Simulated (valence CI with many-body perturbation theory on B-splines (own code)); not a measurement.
## Fl³¹⁺: E3, M1 decay

Method: configuration interaction combined with many-body perturbation theory (CI+MBPT): five valence electrons over a frozen Dirac-Fock core [Xe] 4f14 5d10, a basis of 7 s, 7 p, 7 d, 7 f, 4 g, 2 h functions for each j, with the one-electron correlation potential Σ1 (screened to all orders), the two-electron term Σ2, the three-electron term Σ3, Breit, model QED; selected single and double excitations, second order for the rest, scaled by the run's own slope (own B-spline code, finite nucleus).

No measured spectrum was set against this ion. As an estimate, large intervals hold to a few tenths of a per cent, small ones and those within an open d or f shell to about a per cent. Among the levels kept, up to 1100 cm⁻¹ of a level comes from second order outside the variational space, and about a tenth of that is noise between levels of different J, which matters for small intervals. The start configuration was taken from a lighter ion of the sequence.

Lines 1 to 50 of 120 in falling wavelength, among levels below 267090 cm⁻¹, chosen from the decays that carry over 1 % of a level's rate. Wavelengths and rates use the calculated energies. Electric multipoles are in the length gauge, E1 and E2 with the static RPA response of the core. Weak lines are less certain than strong ones. Lines between different terms over intervals too small for the method are left out, as are lines whose strength nearly cancels. Where a level lies close to another of its J and parity, the split of strength between their lines is uncertain. Branching is blank where the lifetime is uncertain.

Levels are named by their leading jj configuration (3d3/2^4 stands for four electrons in 3d with j = 3/2), which in mixed levels can hold well under half, so a name can repeat and another be missing. Letters in brackets count levels of one name in rising energy.

```
λ vac (Å)                          Upper                          Lower  Type   A (s⁻¹)  Branch %
    63340       (5f5/2^3 5f7/2^2) J=21/2       (5f5/2^3 5f7/2^2) J=19/2    M1  3.47e-02     100.0
    30500         (5f5/2^4 5f7/2) J=13/2     (5f5/2^4 5f7/2) J=11/2 [a]    M1  5.39e-01       6.9
    16320     (5f5/2^4 5f7/2) J=11/2 [a]      (5f5/2^4 5f7/2) J=9/2 [a]    M1  4.72e+00      27.2
    14100      (5f5/2^3 5f7/2 6s) J=17/2  (5f5/2^3 5f7/2 6s) J=15/2 [a]    M1  8.45e+00       1.5
    14020          (5f5/2^4 5f7/2) J=1/2      (5f5/2^4 5f7/2) J=3/2 [a]    M1  1.94e+01      88.3
    11110      (5f5/2^4 5f7/2) J=3/2 [b]      (5f5/2^4 5f7/2) J=5/2 [b]    M1  8.12e+00       1.9
    11030         (5f5/2^4 5f7/2) J=13/2         (5f5/2^4 5f7/2) J=15/2    M1  7.24e+00      93.1
     9714      (5f5/2^4 5f7/2) J=9/2 [b]      (5f5/2^4 5f7/2) J=7/2 [b]    M1  2.18e+01       2.3
     8554     (5f5/2^4 5f7/2) J=11/2 [b]      (5f5/2^4 5f7/2) J=9/2 [b]    M1  1.91e+01       7.5
     7459         (5f5/2^4 5f7/2) J=15/2             (5f5/2^4 6s) J=9/2    E3  2.78e-12          
     7312       (5f5/2^3 5f7/2^2) J=19/2   (5f5/2^3 5f7/2^2) J=17/2 [a]    M1  3.87e+01      98.5
     7075             (5f5/2^4 6s) J=9/2             (5f5/2^4 6s) J=7/2    M1  9.44e+01      98.8
     6113      (5f5/2^4 5f7/2) J=9/2 [b]     (5f5/2^4 5f7/2) J=11/2 [a]    M1  1.61e+01       1.7
     6002      (5f5/2^4 5f7/2) J=5/2 [b]      (5f5/2^4 5f7/2) J=7/2 [b]    M1  5.20e+01       2.2
     5613  (5f5/2^3 5f7/2 6s) J=13/2 [a]  (5f5/2^3 5f7/2 6s) J=11/2 [a]    M1  2.12e+02       4.3
     5048    (5f5/2^3 5f7/2^2) J=7/2 [c]    (5f5/2^3 5f7/2^2) J=5/2 [a]    M1  9.22e+01       1.3
     4531      (5f5/2^4 5f7/2) J=9/2 [a]      (5f5/2^4 5f7/2) J=7/2 [a]    M1  3.16e+02      96.6
     4448      (5f5/2^4 5f7/2) J=9/2 [b]      (5f5/2^4 5f7/2) J=9/2 [a]    M1  2.30e+01       2.4
     4037     (5f5/2^4 5f7/2) J=11/2 [b]         (5f5/2^4 5f7/2) J=13/2    M1  5.71e+01      22.5
     3565     (5f5/2^4 5f7/2) J=11/2 [b]     (5f5/2^4 5f7/2) J=11/2 [a]    M1  2.02e+01       8.0
     3457      (5f5/2^4 5f7/2) J=7/2 [b]      (5f5/2^4 5f7/2) J=5/2 [a]    M1  5.29e+02      46.1
     3218   (5f5/2^3 5f7/2^2) J=13/2 [a]     (5f5/2^4 5f7/2) J=11/2 [b]    M1  7.90e+01       1.1
     2926     (5f5/2^4 5f7/2) J=11/2 [b]      (5f5/2^4 5f7/2) J=9/2 [a]    M1  5.20e+01      20.5
     2919      (5f5/2^4 5f7/2) J=7/2 [b]      (5f5/2^4 5f7/2) J=7/2 [a]    M1  2.82e+02      24.6
     2888  (5f5/2^3 5f7/2 6s) J=13/2 [b]  (5f5/2^3 5f7/2 6s) J=11/2 [a]    M1  3.81e+02       1.6
     2545   (5f5/2^3 5f7/2^2) J=11/2 [a]      (5f5/2^4 5f7/2) J=9/2 [b]    M1  1.52e+02       1.7
     2378    (5f5/2^3 5f7/2^2) J=9/2 [b]     (5f5/2^4 5f7/2) J=11/2 [b]    M1  2.89e+02       1.5
     2367      (5f5/2^4 5f7/2) J=5/2 [b]      (5f5/2^4 5f7/2) J=3/2 [a]    M1  4.09e+02      17.6
     2340    (5f5/2^3 5f7/2^2) J=3/2 [b]      (5f5/2^4 5f7/2) J=3/2 [b]    M1  6.38e+02      10.3
     2276    (5f5/2^3 5f7/2^2) J=7/2 [b]      (5f5/2^4 5f7/2) J=5/2 [b]    M1  2.09e+02       2.1
     2267      (5f5/2^4 5f7/2) J=3/2 [b]          (5f5/2^4 5f7/2) J=1/2    M1  4.29e+01      10.2
     2244      (5f5/2^4 5f7/2) J=9/2 [b]      (5f5/2^4 5f7/2) J=7/2 [a]    M1  2.52e+02      26.4
     2236    (5f5/2^3 5f7/2^2) J=5/2 [b]      (5f5/2^4 5f7/2) J=5/2 [b]    M1  4.76e+02       1.8
     2193      (5f5/2^4 5f7/2) J=5/2 [b]      (5f5/2^4 5f7/2) J=5/2 [a]    M1  2.27e+02       9.8
     2175           (5f5/2^3 6s^2) J=9/2      (5f5/2^4 5f7/2) J=9/2 [b]    M1  8.07e+01       1.2
     2147    (5f5/2^3 5f7/2^2) J=7/2 [c]      (5f5/2^4 5f7/2) J=5/2 [b]    M1  1.23e+02       1.7
     2065             (5f5/2^4 6s) J=1/2             (5f5/2^4 6s) J=3/2    M1  5.90e+01      13.0
     1994   (5f5/2^3 5f7/2^2) J=11/2 [b]     (5f5/2^4 5f7/2) J=11/2 [b]    M1  2.37e+02       4.0
     1988    (5f5/2^3 5f7/2^2) J=7/2 [b]      (5f5/2^4 5f7/2) J=9/2 [b]    M1  3.45e+02       3.5
     1976   (5f5/2^3 5f7/2 6s) J=1/2 [a]             (5f5/2^4 6s) J=3/2    M1  3.32e+03      59.4
     1964      (5f5/2^4 5f7/2) J=5/2 [b]      (5f5/2^4 5f7/2) J=7/2 [a]    M1  2.12e+02       9.2
     1959    (5f5/2^3 5f7/2^2) J=7/2 [a]      (5f5/2^4 5f7/2) J=7/2 [b]    M1  1.42e+03       9.5
     1952      (5f5/2^4 5f7/2) J=3/2 [b]      (5f5/2^4 5f7/2) J=3/2 [a]    M1  5.63e+01      13.4
     1933    (5f5/2^3 5f7/2^2) J=3/2 [b]      (5f5/2^4 5f7/2) J=5/2 [b]    M1  1.20e+03      19.3
     1905   (5f5/2^3 5f7/2^2) J=15/2 [a]         (5f5/2^4 5f7/2) J=13/2    M1  9.02e+02      11.8
     1884    (5f5/2^3 5f7/2^2) J=9/2 [a]      (5f5/2^4 5f7/2) J=9/2 [a]    M1  1.47e+03       8.1
     1861  (5f5/2^3 5f7/2 6s) J=11/2 [a]             (5f5/2^4 6s) J=9/2    M1  7.02e+03      90.8
     1861    (5f5/2^3 5f7/2^2) J=9/2 [b]      (5f5/2^4 5f7/2) J=9/2 [b]    M1  2.66e+03      14.0
     1832      (5f5/2^4 5f7/2) J=3/2 [b]      (5f5/2^4 5f7/2) J=5/2 [a]    M1  4.30e+01      10.2
     1830   (5f5/2^3 5f7/2 6s) J=5/2 [a]             (5f5/2^4 6s) J=5/2    M1  5.91e+02       2.1
```

The run behind this took 20 min of wall time on one thread of Intel Xeon at 2.3 GHz. The host was shared, so the time is rough.
